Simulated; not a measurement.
Values are calculated unless marked as measured or tabulated.
Cm V, 92 electrons, occupied as [Rn] 5f6 (the NIST ground configuration).

Code: a radial shooting solver on a logarithmic mesh with Libxc functionals. Model: scalar-relativistic Kohn-Sham, PBEsol, spin-polarised, spherical densities, point nucleus; open shells are filled with parallel spins first (spin-orbit coupling, left out, can overturn this in heavy ions).

Energy parts (hartree):
part                       energy
total                 -31215.6132
kinetic                37499.9309
electron-nucleus      -79605.8634
Hartree                11391.8856
exchange-correlation    -501.5663

Orbitals (lengths in bohr, moments of r in powers of bohr):
orbital	occ.	eigenvalue (hartree)	<r^4>	<1/r>	<r>
1s up	1	-4740.134	1.548e-07	133.3	0.01278
1s down	1	-4740.134	1.548e-07	133.3	0.01278
2s up	1	-902.3278	0.00002076	31.42	0.05364
2s down	1	-902.3267	0.00002076	31.42	0.05364
2p up	3	-737.2855	0.00001986	25.51	0.05066
2p down	3	-737.2844	0.00001986	25.51	0.05066
3s up	1	-232.1669	0.0007314	11.52	0.1386
3s down	1	-232.1389	0.0007313	11.52	0.1385
3p up	3	-186.8643	0.0009051	9.877	0.1439
3p down	3	-186.8348	0.0009050	9.878	0.1439
3d up	5	-150.3460	0.0007028	9.116	0.1312
3d down	5	-150.3227	0.0007026	9.117	0.1312
4s up	1	-61.83550	0.01446	5.041	0.2987
4s down	1	-61.81651	0.01446	5.040	0.2987
4p up	3	-47.07543	0.02059	4.375	0.3238
4p down	3	-47.05898	0.02058	4.375	0.3238
4d up	5	-33.19382	0.02553	3.951	0.3352
4d down	5	-33.17557	0.02549	3.951	0.3351
4f up	7	-18.80590	0.02743	3.613	0.3275
4f down	7	-18.77806	0.02732	3.613	0.3274
5s up	1	-15.29908	0.2463	2.305	0.6131
5s down	1	-15.20930	0.2439	2.313	0.6116
5p up	3	-10.64229	0.4112	1.973	0.6925
5p down	3	-10.52700	0.4070	1.981	0.6905
5d up	5	-5.99727	0.7999	1.653	0.8030
5d down	5	-5.86038	0.7955	1.660	0.8009
5f up	6	-1.75197	4.350	1.148	1.139
5f down	0	-1.61512	4.907	1.134	1.160
6s up	1	-3.54297	5.241	1.008	1.316
6s down	1	-3.41719	5.466	0.9968	1.328
6p up	3	-2.36484	11.51	0.8133	1.592
6p down	3	-2.27217	12.29	0.7979	1.617

The highest occupied level is 5f up at -47.673 eV. Summed over all electrons, <r^2> = 46.10 bohr^2, which gives a Langevin (diamagnetic) susceptibility term of -36.5 x 10^-6 cm^3/mol. Spin moment in Bohr magnetons: 6.

Run time: the run behind this took 0.36 s of wall time on one thread (processor not recorded).
